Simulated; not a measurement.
Reactions of `FBC1(F)C=N1`.

Gas-phase electronic energies from the program, PBE0-D4/def2-TZVP geometries. CCSD(T)/CBS adds triple-zeta CCSD(T) − MP2 to the extrapolated MP2 energy (def2 sets, frozen cores). This one scheme is used for every species. DFT in def2-TZVPP. For Se outer-core shells are correlated without core-valence functions, which leaves a few kJ/mol of doubt a bond. Scalar relativity is left out up to krypton. Each species was taken in one conformer, which may not be the lowest.

```csv
reaction,CCSD(T)/CBS(def2) (eV)
`FBC1(F)C=N1` + acetic acid → `CC(=O)OBF` + `FC1C=N1`,-1.03
`FBC1(F)C=N1` + `F[CH2][AlH][F]` → `F[BH][AlH][F]` + `FCC1(F)C=N1`,0.54
`FBC1(F)C=N1` + H₂ → `BF` + `FC1C=N1`,?
`FBC1(F)C=N1` + `BO` → `BOBF` + `FC1C=N1`,-1.12
`FBC1(F)C=N1` + H₂Se → `FC1([SeH])C=N1` + `BF`,0.70
```

Q: Fill in the missing values. (Best estimate.)

A: The calculation gave: `FBC1(F)C=N1` + H₂ → `BF` + `FC1C=N1`: -0.03 eV.

Largest T1 diagnostic: 0.015, for `CC(=O)OBF`.

Wall times of runs on species here: PBE0-D4/def2-TZVP vibrational analysis (12 runs), 0.15 s to 1.9 min each. They ran on 2 to 4 threads of various AMD EPYC, Arm Neoverse and Intel Xeon processors (where recorded). Some shared hosts; development build.
